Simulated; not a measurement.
Reactions of C4H9Cl2InN2, SMILES `CC1=[N+](C)[In-]([Cl])([Cl])[N]1C`.

Program: an electronic-structure code. Geometries: PBE0-D4/def2-TZVP. ΔE: electronic, gas phase. CCSD(T)/CBS adds triple-zeta CCSD(T) − MP2 to the extrapolated MP2 energy (def2 sets, frozen cores). This one scheme is used for every species, atoms too. For atomizations the MP2-based limit and the directly extrapolated one differ by several kJ/mol either way, and by 10 to 25 for some Ge, Se and Sn compounds, so smaller differences from it don't rank the levels. Double bonds are as drawn, so ΔE can hold a change between cis and trans. Open shells (•) are unrestricted, without spin–orbit coupling. Spin–orbit coupling would lower the free atoms: a little for C, Cl; strongly for In. def2 core potentials past Kr. For In, Se outer-core shells are correlated without core-valence functions, so the limit isn't a true one: a few kJ/mol of doubt a bond, and 10 to 20 or more in all where bonds break to atoms. Scalar relativity is left out up to krypton. Each species was taken in one conformer, which may not be the lowest.

(1) Order these by ΔE at CCSD(T)/CBS, lowest first. (Estimate.)
A. `CC1=[N+](C)[In-]([Cl])([Cl])[N]1C` → 4 C• + 2 Cl• + 9 H• + In• + 2 N•
B. `CC1=[N+](C)[In-]([Cl])([Cl])[N]1C` + `CC(C)[NH][AlH2]` → `CC(C)[NH][In]([Cl])[Cl]` + `CC1=[N+](C)[AlH2-][N]1C`
C. `CC1=[N+](C)[In-]([Cl])([Cl])[N]1C` + `[CH3][Al]([SiH3])[Cl]` → `[SiH3][In]([Cl])[Cl]` + `CC1=[N+](C)[Al-]([CH3])([Cl])[N]1C`
D. `CC1=[N+](C)[In-]([Cl])([Cl])[N]1C` + `CC(C)[O][AlH2]` → `CC(C)[O][In]([Cl])[Cl]` + `CC1=[N+](C)[AlH2-][N]1C`
E. `CC1=[N+](C)[In-]([Cl])([Cl])[N]1C` + `N=C=O` → `O=C=[N][In]([Cl])[Cl]` + `C/N=C(\C)NC`
F. `CC1=[N+](C)[In-]([Cl])([Cl])[N]1C` + `[AlH2][SeH]` → `[Cl][In]([Cl])[SeH]` + `CC1=[N+](C)[AlH2-][N]1C`
G. `CC1=[N+](C)[In-]([Cl])([Cl])[N]1C` + HCl → `[Cl][In]([Cl])[Cl]` + `C/N=C(\C)NC`
H. `CC1=[N+](C)[In-]([Cl])([Cl])[N]1C` + tert-butylamine → `CC(C)(C)[NH][In]([Cl])[Cl]` + `C/N=C(\C)NC`

Largest T1 diagnostic: 0.018, for `N=C=O`.

Results:

(1) C (-28.5 kcal/mol), F (-12.2 kcal/mol), B (+2.7 kcal/mol), G (+5.0 kcal/mol), D (+9.4 kcal/mol), E (+16.8 kcal/mol), H (+24.5 kcal/mol), A (+1633.7 kcal/mol).

Wall times of runs on species here (2 to 21 atoms): PBE0-D4/def2-TZVP relaxation (18 runs), 0.65 to 91 s each on 2 to 5 threads, plus one NVIDIA H100 GPU for 6 of the runs; PBE0-D4/def2-TZVP vibrational analysis (13 runs), 1.5 s to 5.1 min each on 2 to 4 threads, plus one NVIDIA H100 GPU for one of the runs. They ran on various AMD EPYC and Arm Neoverse processors (where recorded). Some hosts and some GPUs were shared with other jobs. The program was a development build.
